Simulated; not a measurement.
The numbers below are computed, except where a source is named.
Species: Fr+. Configuration: [Rn]. Code: a radial shooting solver on a logarithmic mesh with Libxc functionals. Model: scalar-relativistic Kohn-Sham, B86b exchange with PBE correlation, spin-polarised, spherical densities, point nucleus.

Radial electron density D(r) = 4 pi r^2 rho(r):

r (bohr),D(r) (e/bohr)
0.001048,17.82
0.00122,21.85
0.001409,26.39
0.001641,32.02
0.00191,38.60
0.002224,46.16
0.002568,54.23
0.00299,63.63
0.003481,73.75
0.00402,83.74
0.004679,94.26
0.005448,104.2
0.006342,112.7
0.007324,118.9
0.008527,122.8
0.009926,123.5
0.01156,121.3
0.01335,117.1
0.01554,112.2
0.01809,109.2
0.02106,110.5
0.02432,117.2
0.02831,130.2
0.03296,146.4
0.03806,160.3
0.04431,167.9
0.05158,164.6
0.06005,152.3
0.06935,138.9
0.08074,132.2
0.09399,138.3
0.1094,152.0
0.1264,159.7
0.1471,150.9
0.1713,126.2
0.1978,102.7
0.2303,93.79
0.2681,102.0
0.3121,111.2
0.3604,105.5
0.4195,83.49
0.4884,57.92
0.5686,41.11
0.6567,34.64
0.7645,31.54
0.89,26.79
1.036,20.02
1.197,14.06
1.393,9.881
1.622,7.583
1.873,6.125
2.18,4.617
2.538,3.065
2.955,1.730
3.412,0.8506
3.973,0.3316
4.625,0.1037
5.384,0.02510
6.218,0.004977
7.239,0.0006469

D(r) has 4 maxima, at r = 0.00954, 0.0457, 0.127, 0.320 bohr, and minima at 0.0188, 0.0814, 0.228 bohr, inside which lie 1.85, 10.95, 30.12 electrons.

Timing: the calculation behind this took 0.36 s of wall time on one thread (processor not recorded).
